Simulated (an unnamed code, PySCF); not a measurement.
Gas-phase reaction (SMILES): CC(=O)O[Si](F)(F)F + F (HF) → F[Si](F)(F)F + CC(=O)O; hydrogen fluoride cleaves one Si-O bond, a model of a ligand-exchange step.

Each molecule is optimised on its own at B3LYP-D3(BJ)/def2-TZVP (unnamed code), one conformer each, not searched for the lowest. Valence correlation only, unless marked. Spin-orbit coupling is left out. No relativistic terms. CBS marks a two-point X^-3 extrapolation of the correlation energy; Hartree-Fock from the larger set. [CCSD(T)-MP2]/basis is that difference in the basis named. Thermal terms are rigid-rotor harmonic-oscillator values from B3LYP-D3(BJ) frequencies (PySCF) at 298.15 K and 1 atm. 1 Eh = 627.5095 kcal/mol.

| species | E, RI-MP2/CBS(aug-cc-pV(T+d)Z,aug-cc-pV(Q+d)Z)+[CCSD(T)-MP2]/aug-cc-pV(T+d)Z (unnamed code) (Eh) | E, wB97X-V/def2-TZVPD (unnamed code) (Eh) | H - E (Eh) | G - E (Eh) |
|---|---|---|---|---|
| CC(=O)O[Si](F)(F)F | -816.98806 | -817.79567 | 0.07134 | 0.02644 |
| F (HF) | -100.39388 | -100.45520 | 0.01259 | -0.00713 |
| F[Si](F)(F)F | -688.52919 | -689.15908 | 0.01842 | -0.01381 |
| CC(=O)O | -228.87321 | -229.11246 | 0.06706 | 0.03441 |

**Question.** Work out ΔE and ΔH, ΔG, ΔS and the equilibrium constant at 298.15 K at the first level, then ΔH at the second.

**Answer.** 
1. ΔE = [(-688.52919) + (-228.87321)] - [(-816.98806) + (-100.39388)] = -0.02046 Eh = -12.8 kcal/mol at RI-MP2/CBS(aug-cc-pV(T+d)Z,aug-cc-pV(Q+d)Z)+[CCSD(T)-MP2]/aug-cc-pV(T+d)Z.
2. The terms H - E add up to 0.00155 Eh, so ΔH = (-0.02046 + (0.00155))×627.5095 = -11.9 kcal/mol.
3. The terms G - E add up to 0.00129 Eh, so ΔG = -12.0 kcal/mol, and ΔS = (0.00155 - (0.00129))×627509.5/298.15 = 0.5 cal/(mol K).
4. log10 K = -ΔG/(RT ln 10) = 8.8, with RT ln 10 = 1.3642 kcal/mol.
5. At wB97X-V/def2-TZVPD the same steps give ΔE = -13.0 and ΔH = -12.0 kcal/mol, a shift of -0.1 from the first level.
6. These values are not checked against measurement here, since the tables used lack a sound gas-phase enthalpy of formation for at least one species.
